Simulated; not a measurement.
Computed with an electronic-structure code on PBE0-D4/def2-TZVP structures; ΔE is electronic, products minus reactants. CCSD(T)/CBS is the MP2 limit (def2-TZVPP, def2-QZVPP) plus CCSD(T) − MP2 in def2-TZVPP, frozen cores. This one scheme is used for every species. Functionals use def2-TZVPP. B3LYP here is the variant with VWN-RPA as its local correlation; programs differ in this. HSE06 is defined as in plane-wave codes. For Ga outer-core shells are correlated without core-valence functions, which leaves a few kJ/mol of doubt a bond. Scalar relativity is left out up to krypton.

Reaction (ligand exchange at a Ga–C bond): `C[CH](F)[GaH2]` + CH₃SH → `C[S][GaH2]` + `CCF`

| level | ΔE (kJ/mol) | difference from CCSD(T)/CBS |
| --- | --- | --- |
| PBE-D4 | -137.2 | 1.4 |
| r2SCAN-D4 | -142.4 | -3.8 |
| PBE0-D4 | -141.3 | -2.7 |
| r2SCAN0-D4 | -145.0 | -6.4 |
| BHLYP-D4 | -143.5 | -4.9 |
| CAM-B3LYP-D4 | -135.8 | 2.8 |
| ωB97X-V | -135.0 | 3.6 |
| ωB97M-V | -135.0 | 3.6 |
| B2PLYP | -139.8 | -1.2 |
| PBE | -137.2 | 1.4 |
| PBE0 | -141.3 | -2.7 |
| B3LYP | -137.8 | 0.8 |
| HSE06 | -141.5 | -2.9 |
| LC-ωPBE | -134.3 | 4.3 |
| HF/def2-SVP | -147.0 | -8.4 |
| SCS-MP2/def2-TZVPP | -138.7 | -0.1 |
| CCSD(T)/CBS | -138.6 | 0 |

Largest T1 diagnostic among the species: 0.013.

From BLYP to BHLYP (50 % exact exchange), in def2-TZVPP and without D4, ΔE moves by −8.4 kJ/mol. In def2-TZVPP, CCSD(T) changes the Hartree–Fock value by +9.5 kJ/mol (the triples alone add −0.6 kJ/mol) and MP2 changes it by +5.2 kJ/mol.

CCSD(T)/CBS has its own doubt, a few kJ/mol and more with outer-core shells, so smaller differences from it don't rank the levels.

Wall-clock times of runs on species here (6 to 10 atoms): PBE-D4/def2-TZVPP single point (4 runs), 0.4 to 5.5 s each; B3LYP-D4/def2-TZVPP single point (4 runs), 0.5 to 11 s each; wB97M-V/def2-TZVPP single point (4 runs), 1.1 to 19 s each; PBE0-D4/def2-TZVP vibrational analysis (3 runs), 7.5 s to 1.9 min each. They ran on 2 to 4 threads of Arm Neoverse V1 or Intel Xeon 6975P-C (where recorded). Some hosts were shared with other jobs. The program was a development build.
